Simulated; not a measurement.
Conformers of `COB(O)S`, each relaxed with PBE0-D4/def2-TZVP. CBS adds the triple-zeta coupled-cluster correction to the MP2 limit.

Not all of them had a frequency check.

Conformer A:

Z-matrix (Å, degrees):
```
C
O 1 1.412
H 1 1.089 2 107.7
H 1 1.094 2 111.1 3 -119.3
H 1 1.094 2 111.1 3 119.3
B 2 1.358 1 122.2 3 -179.8
S 6 1.826 2 121.2 1 0.0
O 6 1.360 2 119.4 1 -180.0
H 7 1.341 6 94.3 2 180.0
H 8 0.962 6 111.4 2 0.0
```

Conformer B:

Cartesian coordinates in Å:
```
C 1.225 0.150 1.160
O 0.607 -0.768 0.286
B -0.418 -0.426 -0.524
O -0.917 -1.412 -1.316
S -1.045 1.306 -0.497
H 0.510 0.547 1.888
H 1.672 0.983 0.609
H 2.012 -0.382 1.695
H -1.642 -1.145 -1.880
H -2.004 1.148 -1.421
```

Problem. Which is lowest in electronic energy at CCSD(T)/CBS (frozen core, def2 sets), and by how much? (Best estimate.)

Solution. The calculation gave: A; B lies 10.1 kJ/mol higher.

Problem. Give the energies relative to A (kJ/mol) with PBE-D4/def2-TZVPP, ωB97X-V/def2-TZVPP, B3LYP/def2-TZVPP, HF/def2-TZVPP, CCSD(T)/def2-TZVPP, SCS-MP2/def2-QZVPP, MP2/CBS(def2). (An estimate is asked.)

Solution. The calculation gave: 
| level | B |
| --- | --- |
| PBE-D4/def2-TZVPP | 9.5 |
| ωB97X-V/def2-TZVPP | 11.0 |
| B3LYP/def2-TZVPP | 10.6 |
| HF/def2-TZVPP | 12.0 |
| CCSD(T)/def2-TZVPP | 10.8 |
| SCS-MP2/def2-QZVPP | 10.3 |
| MP2/CBS(def2) | 10.1 |

B3LYP here is the variant with VWN-RPA as its local correlation; programs differ in this.

Wall-clock times of runs on species here (10 atoms): PBE-D4/def2-TZVPP single point (2 runs), 0.8 to 3.4 s each on 2 to 4 threads; MP2/def2-QZVPP single point, 6 s on 4 threads; CCSD(T)/def2-QZVPP single point, 25 s on one NVIDIA H100 GPU, with 2 threads; PBE0-D4/def2-TZVP vibrational analysis, 45 s on 4 threads. They ran on AMD EPYC 7R13 or AMD EPYC 9R45. The hosts and some GPUs were shared, and the program was a development build.
